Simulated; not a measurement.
Reactions of CH8O2Si2, SMILES `CO[SiH2][SiH2]O`.

Gas-phase electronic energies from the program, PBE0-D4/def2-TZVP geometries. CCSD(T)/CBS is the MP2 limit (def2-TZVPP, def2-QZVPP) plus CCSD(T) − MP2 in def2-TZVPP, frozen cores. This one scheme is used for every species. Double bonds are as drawn, so ΔE can hold a change between cis and trans. For Ge, Se outer-core shells are correlated without core-valence functions, which leaves a few kJ/mol of doubt a bond. Scalar relativity is left out up to krypton. One conformer a species, not always the lowest.

Question: Order these by ΔE at CCSD(T)/CBS, lowest first. (Estimate.)
A. `CO[SiH2][SiH2]O` + `[CH3][AlH][SiH3]` → `O[SiH2][SiH3]` + `CO[CH2][AlH][SiH3]`
B. `CO[SiH2][SiH2]O` + `[CH3][AlH][S][SiH3]` → `CO[SiH2][AlH][CH3]` + `O[SiH2]S[SiH3]`
C. `CO[SiH2][SiH2]O` + `CO/C=C\[SeH]` → `O[SiH2]/C=C/[SeH]` + `CO[SiH2]OC`
D. `CO[SiH2][SiH2]O` + `CO[SiH2]S` → `CO[SiH2]S[SiH2]O` + `CO[SiH3]`
E. `CO[SiH2][SiH2]O` + `CO[SiH](O)O` → `CO[SiH](O)O[SiH2]O` + `CO[SiH3]`
F. `CO[SiH2][SiH2]O` + `[SH][GeH3]` → `CO[SiH2][S][GeH3]` + silanol
G. `CO[SiH2][SiH2]O` + fluoromethane → `CO[SiH2]CF` + silanol
H. `CO[SiH2][SiH2]O` + `O[C](F)(F)[GeH3]` → `O[SiH2]C(O)(F)F` + `CO[SiH2][GeH3]`

Answer: C (-194.0 kJ/mol), E (-150.1 kJ/mol), D (-105.7 kJ/mol), F (-90.0 kJ/mol), H (-52.8 kJ/mol), G (+2.0 kJ/mol), B (+49.4 kJ/mol), A (+183.8 kJ/mol).

Largest T1 diagnostic: 0.012, for `O[C](F)(F)[GeH3]`.

Wall-clock times of runs on species here: CCSD(T)/def2-TZVPP single point (23 runs), 1.5 s to 18 min each. They ran on 2 to 4 threads of various AMD EPYC, Arm Neoverse and Intel Xeon processors (where recorded), plus one NVIDIA H100 GPU for 6 of the runs. Some shared hosts and GPUs; development build.
